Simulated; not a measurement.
Polarisability of neutral polonium, [Hg] 6p4, at imaginary frequency. Calculated with a radial shooting solver on a logarithmic mesh with Libxc functionals: non-relativistic Kohn-Sham, PBE, spin-polarised, spherical densities, point nucleus; open shells are filled with parallel spins first (spin-orbit coupling, left out, can overturn this in heavy ions); relativity is left out, which matters for an element this heavy. Response by self-consistent Sternheimer equations with the Hartree and adiabatic LDA kernel.

w (hartree),alpha1(iw) (bohr^3)
0.00266,49.37
0.0143,49.26
0.0360,48.63
0.0697,46.75
0.118,42.73
0.186,36.22
0.280,28.06
0.413,19.82
0.605,12.93
0.892,7.935
1.35,4.656
2.12,2.574
3.59,1.242
6.94,0.4563
17.5,0.1071

Static values: alpha1 = 49.37 bohr^3 (7.316 angstrom^3; uncoupled 80.94). Recommended static value: 44 bohr^3 (Schwerdtfeger and Nagle, 2023 table).

The calculation behind this took 2 s of wall time on one thread (processor not recorded).
